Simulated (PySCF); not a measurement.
## [Eu(MeCN)]2+ relaxed at several levels

Computed with PySCF 2.14.0, def2-SVP on the ligands, density fitting, scalar-relativistic core potentials, no spin-orbit coupling, vacuum. Each row is relaxed at its own level from the same template. Distances are means of the shortest metal–ligand contacts, charges and spins Mulliken's; removal energies are rigid, with the ligand's formal charge and no counterpoise, so too large; for an anion taken off a cation in vacuum most of it is the attraction of opposite charges, and multiply charged cations can part far more cheaply with an electron moved from ligand to metal. lcecp potentials hold a fixed number of 4f electrons in the core, out of states, spins and gaps. Ligands: MeCN acetonitrile.

```
level      basis on the metal  point group  M–MeCN (Å)  charge on M (e)  removal of one MeCN (eV)  strongest infrared band, degenerate modes summed (cm⁻¹)  unstable modes (below −25 cm⁻¹)
 PBE0  lcecp-0-SVP with ECP53          C3v       2.446             1.72                      3.12                                                        –                                0
```

Question: What does the calculation give for B3LYP, lcecp-0-SVP with ECP53?

Answer: point group: C3v, M–MeCN (Å): 2.456, charge on M (e): 1.71, removal of one MeCN (eV): 3.12, strongest infrared band, degenerate modes summed (cm⁻¹): 2327, unstable modes (below −25 cm⁻¹): 0.
```xyz
7

Eu    0.0000    0.0000   -0.6362
N     0.0000    0.0000    1.8200
C    -0.0001    0.0000    2.9850
C    -0.0001    0.0000    4.4278
H    -1.0398    0.0000    4.7984
H     0.5198   -0.9004    4.7984
H     0.5198    0.9004    4.7984
```

One start shape was tried for each, so a minimum needn't be the lowest isomer.

Cost: 8 timed runs behind this (inputs of 7 atoms) took 0.1 to 41 s of wall time each (median 12 s), on 2 threads of Arm Neoverse V1 or Intel Xeon Platinum 8488C (Sapphire Rapids). The hosts were shared with other jobs.
